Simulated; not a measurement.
Steps of a relaxation of `CC/C=[CH]/[AlH2]` with RKS PBE0-D4/def2-TZVP.

```sh
$ dft run in.yaml --threads 4 --pin off --events-out ev --progress --plain --max-ram 10444MiB
```

```yaml
crystal:
  periodic: [false, false, false]
  atoms:
    - {symbol: C, position_ang: [-1.939049, -0.692230, -0.913703]}
    - {symbol: C, position_ang: [-0.459380, -1.062148, -0.720147]}
    - {symbol: C, position_ang: [0.228508, -0.196114, 0.297891]}
    - {symbol: C, position_ang: [1.313350, 0.597805, 0.091887]}
    - {symbol: Al, position_ang: [2.033779, 1.672862, 1.543373]}
    - {symbol: H, position_ang: [-2.045136, 0.343855, -1.295881]}
    - {symbol: H, position_ang: [-2.499323, -0.753509, 0.042769]}
    - {symbol: H, position_ang: [-2.431664, -1.374829, -1.635084]}
    - {symbol: H, position_ang: [0.085164, -1.007830, -1.686856]}
    - {symbol: H, position_ang: [-0.399921, -2.122451, -0.380521]}
    - {symbol: H, position_ang: [-0.237873, -0.221611, 1.306195]}
    - {symbol: H, position_ang: [1.735068, 0.588950, -0.934635]}
    - {symbol: H, position_ang: [3.297050, 2.640691, 1.343664]}
    - {symbol: H, position_ang: [1.306428, 1.557361, 2.969848]}
basis:
  gaussian: {orbitals: def2-TZVP}
hamiltonian: {xc: pbe0, dispersion: d4}
relax: {f_tol: 0.005, max_steps: 150}
```

Positions (Å) and forces (eV/Å) along the path, 8 of 8 steps:

```xyz
14
step=1 energy=-10884.2240 eV
C    -1.939   -0.692   -0.914   -0.235    0.113   -0.005
C    -0.459   -1.062   -0.720    0.149   -0.243   -0.141
C     0.229   -0.196    0.298    0.387    0.439    0.122
C     1.313    0.598    0.092   -0.560   -0.517   -0.195
Al    2.034    1.673    1.543   -0.054   -0.063   -0.025
H    -2.045    0.344   -1.296    0.078   -0.512    0.187
H    -2.499   -0.754    0.043    0.301    0.021   -0.457
H    -2.432   -1.375   -1.635    0.266    0.318    0.346
H     0.085   -1.008   -1.687   -0.275    0.001    0.471
H    -0.400   -2.122   -0.381   -0.029    0.515   -0.154
H    -0.238   -0.222    1.306    0.272    0.037   -0.514
H     1.735    0.589   -0.935   -0.233   -0.004    0.524
H     3.297    2.641    1.344   -0.160   -0.124    0.019
H     1.306    1.557    2.970    0.093    0.020   -0.179
14
step=2 energy=-10884.2766 eV
C    -1.924   -0.686   -0.906   -0.076    0.010   -0.011
C    -0.454   -1.058   -0.717    0.019   -0.048   -0.027
C     0.224   -0.188    0.294    0.108    0.035    0.065
C     1.299    0.592    0.087   -0.111   -0.077   -0.077
Al    2.016    1.656    1.535   -0.027   -0.028   -0.061
H    -2.025    0.339   -1.285    0.024   -0.148    0.054
H    -2.473   -0.747    0.042    0.084    0.007   -0.134
H    -2.411   -1.362   -1.619    0.062    0.095    0.097
H     0.083   -1.000   -1.673   -0.075    0.001    0.144
H    -0.393   -2.105   -0.378   -0.010    0.162   -0.048
H    -0.232   -0.211    1.293    0.054    0.006   -0.152
H     1.712    0.582   -0.929   -0.047    0.003    0.162
H     3.268    2.614    1.333   -0.011   -0.013    0.008
H     1.296    1.546    2.950    0.007   -0.003   -0.020
14
step=3 energy=-10884.2797 eV
C    -1.920   -0.684   -0.902    0.019    0.011    0.015
C    -0.452   -1.056   -0.715    0.026   -0.042    0.007
C     0.229   -0.196    0.296   -0.089    0.094   -0.024
C     1.293    0.592    0.085    0.059   -0.052    0.015
Al    2.007    1.657    1.527    0.001   -0.015   -0.007
H    -2.018    0.338   -1.273   -0.003    0.015   -0.004
H    -2.465   -0.748    0.043   -0.008   -0.001    0.012
H    -2.407   -1.353   -1.614    0.002   -0.008   -0.006
H     0.081   -0.993   -1.668    0.008   -0.001   -0.012
H    -0.392   -2.100   -0.384   -0.005   -0.021   -0.002
H    -0.234   -0.208    1.286    0.008   -0.021    0.016
H     1.716    0.570   -0.921   -0.012    0.030   -0.017
H     3.262    2.611    1.331    0.003    0.005    0.000
H     1.287    1.543    2.939   -0.008    0.005    0.006
14
step=4 energy=-10884.2800 eV
C    -1.915   -0.683   -0.901   -0.018   -0.010   -0.008
C    -0.450   -1.063   -0.712    0.004    0.002   -0.003
C     0.229   -0.196    0.296   -0.061    0.051   -0.034
C     1.284    0.601    0.079    0.035   -0.028    0.023
Al    2.006    1.654    1.525    0.004    0.020    0.008
H    -2.009    0.339   -1.275    0.013    0.009   -0.004
H    -2.465   -0.742    0.041    0.007   -0.007    0.005
H    -2.403   -1.351   -1.615   -0.002   -0.002    0.003
H     0.085   -1.006   -1.663    0.004    0.006   -0.009
H    -0.396   -2.106   -0.378    0.001   -0.008    0.016
H    -0.228   -0.213    1.289    0.019   -0.025    0.021
H     1.697    0.593   -0.932    0.001    0.000   -0.014
H     3.269    2.599    1.337   -0.001   -0.003   -0.003
H     1.284    1.544    2.937   -0.005   -0.004   -0.002
14
step=5 energy=-10884.2804 eV
C    -1.918   -0.683   -0.903   -0.001   -0.002   -0.002
C    -0.452   -1.058   -0.713   -0.007    0.011   -0.005
C     0.226   -0.191    0.295    0.019   -0.030    0.011
C     1.292    0.594    0.083    0.000    0.011    0.000
Al    2.007    1.656    1.526    0.005   -0.013    0.002
H    -2.014    0.338   -1.278    0.000    0.009   -0.004
H    -2.466   -0.743    0.042   -0.004   -0.001    0.009
H    -2.405   -1.354   -1.614   -0.003   -0.005   -0.004
H     0.083   -1.000   -1.665    0.004    0.002   -0.009
H    -0.394   -2.101   -0.377    0.004   -0.007    0.009
H    -0.223   -0.218    1.291   -0.014    0.013    0.002
H     1.704    0.586   -0.928    0.002    0.003   -0.012
H     3.268    2.603    1.335   -0.002    0.005    0.001
H     1.281    1.544    2.936   -0.003    0.005    0.003
14
step=6 energy=-10884.2805 eV
C    -1.919   -0.683   -0.902    0.006    0.004    0.004
C    -0.452   -1.057   -0.714    0.000   -0.004   -0.002
C     0.228   -0.193    0.294   -0.001    0.005    0.004
C     1.295    0.591    0.084    0.007   -0.006   -0.001
Al    2.010    1.652    1.527   -0.015    0.009   -0.008
H    -2.015    0.338   -1.276   -0.003    0.003   -0.001
H    -2.465   -0.744    0.043   -0.003    0.001    0.004
H    -2.407   -1.353   -1.613    0.000   -0.002   -0.002
H     0.082   -0.998   -1.667    0.001    0.000   -0.002
H    -0.394   -2.101   -0.379    0.001   -0.004   -0.001
H    -0.225   -0.216    1.289   -0.003    0.000    0.000
H     1.708    0.582   -0.927    0.002    0.002   -0.002
H     3.264    2.608    1.335    0.005   -0.004    0.002
H     1.279    1.546    2.936    0.003   -0.004    0.004
14
step=7 energy=-10884.2806 eV
C    -1.919   -0.683   -0.902    0.001    0.001    0.002
C    -0.452   -1.058   -0.714    0.001   -0.003    0.000
C     0.228   -0.193    0.294   -0.003    0.007    0.001
C     1.294    0.591    0.083    0.000    0.000   -0.003
Al    2.007    1.654    1.526    0.000   -0.004   -0.001
H    -2.015    0.338   -1.276    0.000    0.000    0.000
H    -2.464   -0.744    0.044    0.000    0.000    0.000
H    -2.407   -1.353   -1.613    0.000    0.000    0.000
H     0.082   -0.999   -1.667   -0.001    0.000    0.001
H    -0.394   -2.101   -0.379    0.000    0.000   -0.001
H    -0.226   -0.215    1.289    0.001   -0.002   -0.001
H     1.707    0.583   -0.928    0.002    0.000    0.002
H     3.265    2.606    1.336    0.000    0.001    0.000
H     1.280    1.545    2.936   -0.001    0.000    0.000
14
step=8 energy=-10884.2806 eV
C    -1.919   -0.683   -0.901    0.000    0.000    0.000
C    -0.452   -1.058   -0.715    0.000   -0.001    0.001
C     0.228   -0.192    0.294    0.001    0.002    0.001
C     1.294    0.591    0.083    0.002   -0.001   -0.002
Al    2.007    1.654    1.526    0.000   -0.001    0.000
H    -2.015    0.338   -1.276    0.000    0.000    0.000
H    -2.464   -0.744    0.044    0.000    0.000    0.000
H    -2.407   -1.353   -1.612    0.000    0.000    0.000
H     0.082   -0.999   -1.667   -0.001    0.000    0.000
H    -0.393   -2.101   -0.379    0.000    0.000    0.000
H    -0.226   -0.214    1.288   -0.001    0.000   -0.001
H     1.708    0.582   -0.928    0.000    0.001    0.001
H     3.265    2.606    1.336    0.000    0.000    0.001
H     1.279    1.544    2.936   -0.001    0.000    0.000
```

It took 31 s on 4 threads of an Arm Neoverse V1 on a shared host, with 0.58 GiB of host memory at the peak.
